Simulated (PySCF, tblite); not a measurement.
Isomers of C6H10ClFSi, one GFN2-xTB conformer each. Single-point energies are computed at PBE0/pcSseg-1 (PySCF, gas phase, no added dispersion term), electronic only.

**Question.** Rank them by PBE0/pcSseg-1 energy, lowest first (kJ/mol).
A. `[CH2:1]=[C:2]1[CH2:3][C@@H:4]([CH2:5][Cl:6])[C@@H:7]([F:8])[SiH2:9]1` with C3–C4–C5–Cl6 -67°, C1–C2–C3–C4 150°, C2–C3–C4–C5 -73°, C3–C4–C7–F8 -165°, C4–C7–Si9–C2 21°
B. `[CH2:1]=[CH:2][CH2:3][Si@H:4]([CH2:5][F:6])[C:7](=[CH2:8])[Cl:9]` with C1–C2–C3–Si4 -105°, C2–C3–Si4–C5 178°, C3–Si4–C5–F6 65°, C3–Si4–C7–C8 -114°
C. `[CH2:1]=[CH:2][C@:3]1([F:4])[CH2:5][Si@H:6]([CH2:7][Cl:8])[CH2:9]1` with C1–C2–C3–F4 1°, C5–Si6–C7–Cl8 79°
D. `[F:1][C@@H:2]1[C@@H:3]([C@@H:4]([SiH3:5])[Cl:6])[C:7]12[CH2:8][CH2:9]2` with C2–C3–C4–Si5 164°
E. `[CH2:1]=[C:2]([F:3])[CH2:4]/[C:5]([Cl:6])=[CH:7]/[CH2:8][SiH3:9]` with C1–C2–C4–C5 102°, C2–C4–C5–Cl6 -72°, C5–C7–C8–Si9 94°
F. `[CH3:1][CH2:2]/[CH:3]=[C:4]1\[CH2:5][Si@@H:6]([F:7])[C@@H:8]1[Cl:9]` with C1–C2–C3–C4 114°
G. `[CH2:1]=[CH:2][C:3](=[CH2:4])[SiH2:5][C@@H:6]([Cl:7])[CH2:8][F:9]` with C1–C2–C3–C4 179°, C2–C3–Si5–C6 -83°, C3–Si5–C6–Cl7 -56°, Si5–C6–C8–F9 61°

**Answer.** F (0.0), A (144.8), C (159.7), E (193.2), B (197.8), G (202.0), D (276.1).

As drawn, the lowest has a four-membered ring, an Si–F bond and a C=C bond outside aromatic rings, which the highest lacks; the highest has a three-membered ring and a quaternary carbon, which the lowest lacks. Neighbours about 10 kJ/mol apart or less (C=C(F)C/C(Cl)=C/C[SiH3] and C=CC[Si@H](CF)C(=C)Cl; C=CC[Si@H](CF)C(=C)Cl and C=CC(=C)[SiH2][C@@H](Cl)CF) can change places with a better method, another conformer or zero-point energy. GFN2-xTB itself gives, in the same order: 0.0, 121.2, 208.7, 157.0, 261.9, 230.1, 181.0. Both levels put the same isomer lowest; measured from each level's own lowest isomer, the values differ by up to 95.1 kJ/mol (F[C@@H]1[C@@H]([C@@H]([SiH3])Cl)C12CC2: 181.0 against 276.1).

**Question.** Which frontier levels, dipoles and rotational constants go with these structures?

**Answer.** 
```json
{"SMILES": "CC/C=C1\\C[Si@@H](F)[C@@H]1Cl", "HOMO (eV, PBE0/pcSseg-1)": "-7.14", "LUMO (eV)": "-0.83", "dipole (D)": "2.26", "A, B, C (MHz)": "1565, 707.2, 529.7"}
{"SMILES": "C=C1C[C@@H](CCl)[C@@H](F)[SiH2]1", "HOMO (eV, PBE0/pcSseg-1)": "-7.80", "LUMO (eV)": "-0.75", "dipole (D)": "2.35", "A, B, C (MHz)": "1443, 924.8, 641.7"}
{"SMILES": "C=C[C@]1(F)C[Si@H](CCl)C1", "HOMO (eV, PBE0/pcSseg-1)": "-7.67", "LUMO (eV)": "-0.14", "dipole (D)": "1.81", "A, B, C (MHz)": "2488, 549.7, 511.8"}
{"SMILES": "C=C(F)C/C(Cl)=C/C[SiH3]", "HOMO (eV, PBE0/pcSseg-1)": "-6.99", "LUMO (eV)": "-0.33", "dipole (D)": "1.46", "A, B, C (MHz)": "1600, 679.5, 579.5"}
{"SMILES": "C=CC[Si@H](CF)C(=C)Cl", "HOMO (eV, PBE0/pcSseg-1)": "-7.24", "LUMO (eV)": "-0.72", "dipole (D)": "1.66", "A, B, C (MHz)": "1103, 901.4, 625.1"}
{"SMILES": "C=CC(=C)[SiH2][C@@H](Cl)CF", "HOMO (eV, PBE0/pcSseg-1)": "-7.07", "LUMO (eV)": "-1.15", "dipole (D)": "0.68", "A, B, C (MHz)": "1243, 1005, 701.7"}
{"SMILES": "F[C@@H]1[C@@H]([C@@H]([SiH3])Cl)C12CC2", "HOMO (eV, PBE0/pcSseg-1)": "-7.71", "LUMO (eV)": "0.12", "dipole (D)": "3.03", "A, B, C (MHz)": "1503, 808.7, 579.3"}
```

**Question.** What happens when harmonic zero-point energies from GFN2-xTB frequencies are added?

**Answer.** 
| SMILES | ZPE (kJ/mol) | electronic (kJ/mol) | with ZPE (kJ/mol) |
| --- | --- | --- | --- |
| CC/C=C1\C[Si@@H](F)[C@@H]1Cl | 375.4 | 0.0 | 0.0 |
| C=C1C[C@@H](CCl)[C@@H](F)[SiH2]1 | 371.1 | 144.8 | 140.5 |
| C=C[C@]1(F)C[Si@H](CCl)C1 | 370.4 | 159.7 | 154.8 |
| C=C(F)C/C(Cl)=C/C[SiH3] | 356.5 | 193.2 | 174.3 |
| C=CC[Si@H](CF)C(=C)Cl | 364.4 | 197.8 | 186.8 |
| C=CC(=C)[SiH2][C@@H](Cl)CF | 362.5 | 202.0 | 189.1 |
| F[C@@H]1[C@@H]([C@@H]([SiH3])Cl)C12CC2 | 361.7 | 276.1 | 262.4 |

The zero-point energies span 18.9 kJ/mol. The order is unchanged.

Wall times with 19 atoms in the input: PBE0/pcSseg-1 NMR shielding in PySCF (7 runs), 54 s to 1.7 min each. They ran on one thread of Arm Neoverse N1 or Arm Neoverse V2. The times give a sense of scale. The hosts were shared, so the times are rough.
